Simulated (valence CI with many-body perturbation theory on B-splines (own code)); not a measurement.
**Md⁹⁴⁺: E2, E3, M1, M2 decay**

Method: configuration interaction combined with many-body perturbation theory (CI+MBPT): five valence electrons over a frozen Dirac-Fock core [He], radial functions for each j: 11 s, 11 p, 10 d, 8 f, 5 g, 2 h, with the one-electron correlation potential Σ1, the two-electron term Σ2, the three-electron term Σ3, Breit, model QED; selected CI, second order for the rest, scaled by the run's own slope (own B-spline code, finite nucleus).

The last digits are not significant, and no measured levels were compared; by estimate large intervals hold to a few tenths of a per cent, small ones and those within an open d or f shell to about a per cent. Among the levels kept, up to 7700 cm⁻¹ of a level comes from second order outside the variational space, and about a tenth of that is noise between levels of different J, which matters for small intervals.

Lines 51 to 100 of 103 in falling wavelength, among levels below 29753 eV, chosen from the decays that carry over 1 % of a level's rate. Wavelengths and rates use the calculated energies. Electric multipoles are in the length gauge, E1 and E2 with the static RPA response of the core. S is in atomic units (e²a₀⁴ for E2 and M2, e²a₀⁶ for E3), for M1 in squared Bohr magnetons. Weak lines are less certain than strong ones. Lines between different terms over intervals too small for the method are left out, as are lines whose strength nearly cancels.

Levels are named by their leading jj configuration (3d3/2^4 stands for four electrons in 3d with j = 3/2), which in mixed levels can hold well under half, so a name can repeat and another be missing. Letters in brackets count levels of one name in rising energy.

| λ vac (Å) | Upper | Lower | Type | A (s⁻¹) | S (a.u.) |
| --- | --- | --- | --- | --- | --- |
| 0.7600 | (2s^2 2p1/2 2p3/2 3p1/2) J=3/2 [b] | (2s^2 2p1/2 2p3/2^2) J=3/2 | E2 | 1.15e+12 | 1.04e-06 |
| 0.7600 | (2s^2 2p1/2 2p3/2 3p1/2) J=3/2 [b] | (2s^2 2p1/2 2p3/2^2) J=3/2 | M1 | 7.67e+11 | 4.99e-02 |
| 0.7588 | (2s^2 2p3/2^2 3p1/2) J=1/2 | (2s^2 2p3/2^3) J=3/2 | E2 | 8.76e+12 | 3.94e-06 |
| 0.7588 | (2s^2 2p3/2^2 3p1/2) J=1/2 | (2s^2 2p3/2^3) J=3/2 | M1 | 8.36e+11 | 2.71e-02 |
| 0.6945 | (2s 2p1/2^2 2p3/2 3p3/2) J=7/2 | (2s 2p1/2^2 2p3/2^2) J=3/2 | E2 | 6.09e+11 | 7.03e-07 |
| 0.6878 | (2s 2p1/2^2 2p3/2 3p3/2) J=7/2 | (2s 2p1/2^2 2p3/2^2) J=5/2 | E2 | 5.81e+12 | 6.39e-06 |
| 0.6877 | (2s^2 2p1/2 2p3/2 3p3/2) J=3/2 [b] | (2s^2 2p1/2 2p3/2^2) J=1/2 | E2 | 3.64e+12 | 2.00e-06 |
| 0.6875 | (2s^2 2p1/2 2p3/2 3p3/2) J=5/2 [b] | (2s^2 2p1/2 2p3/2^2) J=1/2 | E2 | 3.75e+12 | 3.09e-06 |
| 0.6869 | (2s 2p1/2^2 2p3/2 3p3/2) J=1/2 [b] | (2s 2p1/2^2 2p3/2^2) J=3/2 | E2 | 1.14e+13 | 3.10e-06 |
| 0.6864 | (2s^2 2p1/2^2 3p3/2) J=3/2 | (2s^2 2p1/2^2 2p3/2) J=3/2 | E2 | 9.40e+12 | 5.11e-06 |
| 0.6861 | (2s^2 2p1/2 2p3/2 3p3/2) J=5/2 [a] | (2s^2 2p1/2 2p3/2^2) J=5/2 | E2 | 1.49e+12 | 1.21e-06 |
| 0.6859 | (2s^2 2p1/2 2p3/2 3p3/2) J=1/2 [a] | (2s^2 2p1/2 2p3/2^2) J=5/2 | E2 | 2.11e+12 | 5.71e-07 |
| 0.6857 | (2s^2 2p1/2 2p3/2 3p3/2) J=3/2 [a] | (2s^2 2p1/2 2p3/2^2) J=5/2 | E2 | 4.89e+12 | 2.65e-06 |
| 0.6857 | (2s^2 2p1/2 2p3/2 3p3/2) J=7/2 | (2s^2 2p1/2 2p3/2^2) J=5/2 | E2 | 6.76e+12 | 7.32e-06 |
| 0.6854 | (2s^2 2p1/2 2p3/2 3p3/2) J=5/2 [a] | (2s^2 2p1/2 2p3/2^2) J=3/2 | E2 | 5.98e+12 | 4.85e-06 |
| 0.6852 | (2s^2 2p1/2 2p3/2 3p3/2) J=1/2 [a] | (2s^2 2p1/2 2p3/2^2) J=3/2 | E2 | 5.52e+12 | 1.49e-06 |
| 0.6851 | (2s^2 2p1/2 2p3/2 3p3/2) J=3/2 [a] | (2s^2 2p1/2 2p3/2^2) J=3/2 | E2 | 2.11e+12 | 1.14e-06 |
| 0.6850 | (2s^2 2p1/2 2p3/2 3p3/2) J=7/2 | (2s^2 2p1/2 2p3/2^2) J=3/2 | E2 | 7.60e+11 | 8.19e-07 |
| 0.6824 | (2s^2 2p1/2 2p3/2 3p3/2) J=1/2 [b] | (2s^2 2p1/2 2p3/2^2) J=5/2 | E2 | 1.23e+13 | 3.26e-06 |
| 0.6817 | (2s^2 2p1/2 2p3/2 3p3/2) J=1/2 [b] | (2s^2 2p1/2 2p3/2^2) J=3/2 | E2 | 6.64e+12 | 1.75e-06 |
| 0.6673 | (2s 2p1/2^2 2p3/2 3d5/2) J=9/2 | (2s 2p1/2^2 2p3/2^2) J=5/2 | M2 | 9.81e+11 | 1.16e-06 |
| 0.6673 | (2s 2p1/2^2 2p3/2 3d5/2) J=9/2 | (2s 2p1/2^2 2p3/2^2) J=5/2 | E3 | 6.47e+10 | 1.21e-07 |
| 0.6651 | (2s^2 2p1/2 2p3/2 3d5/2) J=9/2 | (2s^2 2p1/2 2p3/2^2) J=5/2 | M2 | 9.82e+11 | 1.14e-06 |
| 0.6651 | (2s^2 2p1/2 2p3/2 3d5/2) J=9/2 | (2s^2 2p1/2 2p3/2^2) J=5/2 | E3 | 6.58e+10 | 1.21e-07 |
| 0.5075 | (2s^2 2p1/2 2p3/2 3p3/2) J=5/2 [a] | (2s^2 2p1/2^2 2p3/2) J=3/2 | E2 | 1.91e+12 | 3.44e-07 |
| 0.5075 | (2s^2 2p1/2 2p3/2 3p3/2) J=5/2 [a] | (2s^2 2p1/2^2 2p3/2) J=3/2 | M1 | 9.96e+11 | 2.90e-02 |
| 0.5075 | (2s^2 2p1/2^2 4p3/2) J=3/2 | (2s^2 2p1/2^2 2p3/2) J=3/2 | E2 | 5.74e+12 | 6.90e-07 |
| 0.5074 | (2s^2 2p1/2 2p3/2 3p3/2) J=1/2 [a] | (2s^2 2p1/2^2 2p3/2) J=3/2 | E2 | 4.28e+12 | 2.57e-07 |
| 0.5074 | (2s^2 2p1/2 2p3/2 3p3/2) J=1/2 [a] | (2s^2 2p1/2^2 2p3/2) J=3/2 | M1 | 6.64e+11 | 6.43e-03 |
| 0.5073 | (2s^2 2p1/2 2p3/2 3p3/2) J=3/2 [a] | (2s^2 2p1/2^2 2p3/2) J=3/2 | E2 | 6.17e+12 | 7.40e-07 |
| 0.5073 | (2s^2 2p1/2 2p3/2 3p3/2) J=7/2 | (2s^2 2p1/2^2 2p3/2) J=3/2 | E2 | 1.01e+13 | 2.44e-06 |
| 0.5065 | (2s^2 2p1/2 2p3/2 3p3/2) J=3/2 [b] | (2s^2 2p1/2^2 2p3/2) J=3/2 | E2 | 1.57e+12 | 1.86e-07 |
| 0.5065 | (2s^2 2p1/2 2p3/2 3p3/2) J=3/2 [b] | (2s^2 2p1/2^2 2p3/2) J=3/2 | M1 | 1.13e+12 | 2.17e-02 |
| 0.5063 | (2s^2 2p1/2 2p3/2 3p3/2) J=5/2 [b] | (2s^2 2p1/2^2 2p3/2) J=3/2 | E2 | 7.61e+12 | 1.36e-06 |
| 0.5055 | (2s^2 2p1/2 2p3/2 3p3/2) J=1/2 [b] | (2s^2 2p1/2^2 2p3/2) J=3/2 | E2 | 5.27e+12 | 3.11e-07 |
| 0.5007 | (2s^2 2p1/2^2 4f7/2) J=7/2 | (2s^2 2p1/2^2 2p3/2) J=3/2 | E2 | 4.18e+13 | 9.39e-06 |
| 0.4970 | (2s 2p1/2^2 2p3/2 3p3/2) J=7/2 | (2s^2 2p1/2^2 2p3/2) J=3/2 | M2 | 8.75e+11 | 1.89e-07 |
| 0.4960 | (2s^2 2p1/2 2p3/2 3d5/2) J=9/2 | (2s^2 2p1/2^2 2p3/2) J=3/2 | E3 | 2.39e+11 | 5.62e-08 |
| 0.4939 | (2s 2p1/2^2 2p3/2 3d3/2) J=5/2 [a] | (2s^2 2p1/2^2 2p3/2) J=3/2 | E2 | 3.79e+13 | 5.96e-06 |
| 0.4937 | (2s 2p1/2^2 2p3/2 3d3/2) J=7/2 | (2s^2 2p1/2^2 2p3/2) J=3/2 | E2 | 6.53e+13 | 1.37e-05 |
| 0.4937 | (2s 2p1/2^2 2p3/2 3d3/2) J=3/2 [a] | (2s^2 2p1/2^2 2p3/2) J=3/2 | E2 | 1.33e+13 | 1.39e-06 |
| 0.4911 | (2s 2p1/2^2 2p3/2 3d3/2) J=3/2 [b] | (2s^2 2p1/2^2 2p3/2) J=3/2 | E2 | 4.80e+13 | 4.90e-06 |
| 0.4910 | (2s 2p1/2^2 2p3/2 3d3/2) J=5/2 [b] | (2s^2 2p1/2^2 2p3/2) J=3/2 | E2 | 3.24e+13 | 4.95e-06 |
| 0.4907 | (2s 2p1/2^2 2p3/2 3d3/2) J=1/2 [b] | (2s^2 2p1/2^2 2p3/2) J=3/2 | E2 | 6.44e+13 | 3.27e-06 |
| 0.4855 | (2s 2p1/2^2 2p3/2 3d5/2) J=5/2 [a] | (2s^2 2p1/2^2 2p3/2) J=3/2 | E2 | 5.66e+13 | 8.18e-06 |
| 0.4852 | (2s 2p1/2^2 2p3/2 3d5/2) J=3/2 [a] | (2s^2 2p1/2^2 2p3/2) J=3/2 | E2 | 1.12e+14 | 1.08e-05 |
| 0.4846 | (2s 2p1/2^2 2p3/2 3d5/2) J=1/2 | (2s^2 2p1/2^2 2p3/2) J=3/2 | E2 | 1.13e+14 | 5.41e-06 |
| 0.4832 | (2s 2p1/2^2 2p3/2 3d5/2) J=7/2 [b] | (2s^2 2p1/2^2 2p3/2) J=3/2 | E2 | 6.51e+13 | 1.22e-05 |
| 0.4530 | (2s^2 2p1/2^2 5p3/2) J=3/2 | (2s^2 2p1/2^2 2p3/2) J=3/2 | E2 | 1.74e+12 | 1.19e-07 |
| 0.4509 | (2s^2 2p1/2^2 5f5/2) J=5/2 | (2s^2 2p1/2^2 2p3/2) J=3/2 | E2 | 6.51e+12 | 6.50e-07 |

Time and hardware: a run of the calculation behind this needed 2 min (wall time) on one thread of Arm Neoverse V1. The host was shared with other jobs.
